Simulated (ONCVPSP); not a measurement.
**PBE ONCV dataset for astatine (At), scalar-relativistic all-electron reference.**

astatine (At), optimised norm-conserving Vanderbilt (ONCV), made with ONCVPSP 4.0.1 (PBE, scalar-relativistic). Core [Xe] 4f14, reference 5d10 6s2 6p5. Waves: 6s: rc 1.35 bohr, ncon 4, nbas 7, qcut 4 1/bohr, 3 projectors, debl 2.7 Ha; 6p: rc 1.75 bohr, ncon 4, nbas 7, qcut 5.1 1/bohr, 3 projectors, debl 1.9 Ha; 5d: rc 1.65 bohr, ncon 4, nbas 8, qcut 9.9 1/bohr, 2 projectors, debl 1.7 Ha; f scattering state at 0.12 Ha: rc 1.60 bohr, ncon 5, nbas 9, qcut 7.1 1/bohr, 2 projectors, debl 1.4 Ha. Local part: polynomial inside 1.10 bohr (lpopt 5, dvloc0 6 Ha). Core correction: Teter function, fcfact 4.75, rcfact 1.7.

All-electron outer shells of the reference configuration (PBE, scalar-relativistic, ld1.x):

```
shell  level (eV)  outermost node (bohr)  outermost maximum (bohr)
   5s     -186.52                   0.43                      0.74
   5p     -116.83                   0.46                      0.82
   5d      -39.62                   0.49                      0.97
   6s      -19.37                   0.93                      1.70
   6p       -6.67                   1.07                      2.19
```

Task: Does the generator finish with these settings?

Result: No. ONCVPSP 4.0.1 stopped with "optimize: ERROR ps0norm > uunorm, code will stop": the continuity conditions at rc already need more norm inside rc than the all-electron wave has, so norm conservation cannot be met. It happened in the s channel.

The ONCVPSP run behind this lasted 0.32 s of wall time on one thread (processor not recorded).
